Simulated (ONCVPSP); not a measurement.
**PBE ONCV dataset for Eu, fully relativistic all-electron reference.**

Input for ONCVPSP 4.0.1:

```
# ATOM AND REFERENCE CONFIGURATION
# atsym  z   nc   nv     iexc    psfile
  Eu 63.00   11    1        4      upf
#
#   n    l    f
    1    0    2.00
    2    0    2.00
    2    1    6.00
    3    0    2.00
    3    1    6.00
    3    2   10.00
    4    0    2.00
    4    1    6.00
    4    2   10.00
    5    0    2.00
    5    1    6.00
    4    3    6.00
#
# PSEUDOPOTENTIAL AND OPTIMIZATION
# lmax
    3
#
#   l,   rc,      ep,       ncon, nbas, qcut
    0    1.75    0.31    4    7    3.60
    1    2.05    0.14    4    9    3.70
    2    1.50    0.08    4    9    5.90
    3    1.45    0.00    3    8   11.90
#
# LOCAL POTENTIAL
# lloc, lpopt,  rc(5),   dvloc0
    4    5    1.45   -1.00
#
# VANDERBILT-KLEINMAN-BYLANDER PROJECTORs
# l, nproj, debl
    0    2    2.20
    1    2    0.50
    2    2    3.00
    3    2    2.40
#
# MODEL CORE CHARGE
# icmod, fcfact, rcfact
    3    2.00    1.20
#
# LOG DERIVATIVE ANALYSIS
# epsh1, epsh2, depsh
   -3.00    5.00    0.02
#
# OUTPUT GRID
# rlmax, drl
    6.00    0.01
#
# TEST CONFIGURATIONS
# ncnf
    4
# nvcnf
#   n    l    f
    2
    4    3    7.00
    6    0    2.00
#
    2
    4    3    7.00
    6    0    1.00
#
    1
    4    3    7.00
#
    1
    4    3    8.00
#
```

Command:

```bash
oncvpspr.x < Eu.dat > Eu.out
```

Output (shortened: citation, most of the input echo, consistency checks and plot data are left out):

```
ONCVPSP  (Optimized Norm-Conservinng Vanderbilt PSeudopotential)
relativistic version 4.0.1

#   n    l    f        energy (Ha)
    1    0    2.00    -1.7769443D+03
    2    0    2.00    -2.9262565D+02
    2    1    6.00    -2.5383422D+02    -2.7764820D+02
    3    0    2.00    -6.5325381D+01
    3    1    6.00    -5.4008695D+01    -5.8862675D+01
    3    2   10.00    -4.1778967D+01    -4.2834801D+01
    4    0    2.00    -1.3906149D+01
    4    1    6.00    -1.0333145D+01    -1.1408439D+01
    4    2   10.00    -6.0276354D+00    -6.2213765D+00
    5    0    2.00    -2.6747673D+00
    5    1    6.00    -1.8245796D+00    -1.9793817D+00
    4    3    6.00    -1.2041210D+00    -1.2290888D+00

Reference configufation results
  iterations    24
  all-electron total energy (Ha)   -1.08506307D+04

Begin loop to  construct optimized pseudo wave functions
and semi-local pseudopoentials for all angular momenta

   Wellstate for l =  0  n =  7 kap= -1
     eigenvalue =   0.3100
     asymptotic potential =   0.8100
     half-point radius =  3.0031

   Wellstate for l =  0  n =  8 kap= -1
     eigenvalue =   2.5100
     asymptotic potential =   3.0100
     half-point radius =  3.1169

Calculating optimized projector #   1

 for l=   0

    Fraction of norm inside rc  0.036993
    Optimizing pswf for qcut=   3.61 a_B^-1,  ecut=   6.51 Ha

optimize: ERROR ps0norm > uunorm, code will stop
```

The run stopped because the continuity conditions at rc already need more norm inside rc than the all-electron wave has, so norm conservation cannot be met.

The run took about 0.42 s on one core of a shared server CPU.
